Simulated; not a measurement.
`BC(F)C[SiH3]` + H₂ → `BCC[SiH3]` + H–F  (hydrogenolysis of a C–F bond)

Program: an electronic-structure code. Geometries: PBE0-D4/def2-TZVP. ΔE: electronic, gas phase. CBS: MP2 limit from def2 TZ/QZ plus the TZ coupled-cluster correction, frozen cores. This one scheme is used for every species. DFT in def2-TZVPP. Each species was taken in one conformer, which may not be the lowest.

`BC(F)C[SiH3]`:

Z-matrix (Å, degrees):
```
C
F 1 1.396
C 1 1.543 2 109.6
B 1 1.542 2 115.2 3 107.1
H 1 1.092 2 107.1 3 -118.7
Si 3 1.891 1 111.7 2 -35.0
H 3 1.092 1 109.8 2 -155.9
H 3 1.102 1 112.2 2 85.1
H 4 1.194 1 119.4 2 -21.4
H 4 1.195 1 118.8 2 166.5
H 6 1.481 3 111.7 1 72.0
H 6 1.485 3 109.4 1 -50.5
H 6 1.488 3 107.6 1 -168.8
```

H₂:

Cartesian coordinates in Å:
```
H -0.190 -0.129 0.294
H 0.190 0.129 -0.294
```

`BCC[SiH3]`:

Z-matrix (Å, degrees):
```
C
C 1 1.560
B 1 1.545 2 95.8
H 1 1.092 2 109.5 3 -120.1
H 1 1.092 2 109.5 3 120.1
Si 2 1.878 1 110.9 3 179.9
H 2 1.096 1 111.3 3 59.4
H 2 1.096 1 111.3 3 -59.6
H 3 1.198 1 120.3 2 86.0
H 3 1.198 1 120.3 2 -86.1
H 6 1.487 2 109.5 1 -59.5
H 6 1.489 2 111.2 1 -179.9
H 6 1.487 2 109.5 1 59.7
```

H–F:

```xyz
2

F    -0.384   -0.143   -0.208
H     0.384    0.143    0.208
```

```
       level  ΔE (kJ/mol)
     PBE0-D4        -97.8
      B2PLYP        -96.8
      r2SCAN        -87.7
HF/CBS(def2)       -102.7
```

(1) What does CCSD(T)/CBS give? (An estimate is asked.)

Largest T1 diagnostic among the species: 0.012.

## Answers

(1) Computed: -104.3 kJ/mol. The listed levels differ from it by 6.5, 7.5, 16.6, 1.6 kJ/mol.

From PBE to PBE0 (25 % exact exchange), in def2-TZVPP and without D4, ΔE moves by −8.6 kJ/mol.

CCSD(T)/CBS has its own doubt, a few kJ/mol and more with outer-core shells, so smaller differences from it don't rank the levels.

Wall times of runs on species here (2 to 13 atoms): PBE0-D4/def2-TZVP vibrational analysis (3 runs), 0.15 s to 5.4 min each; PBE0-D4/def2-TZVPP single point (4 runs), 0.05 to 6.5 s each; PBE0-D4/def2-TZVP relaxation (4 runs), 0.15 to 96 s each; CCSD(T)/def2-TZVPP single point (4 runs), 0.1 s to 6.1 min each. They ran on 2 to 4 threads of Arm Neoverse V2 (where recorded). Some hosts were shared, and the program was a development build.
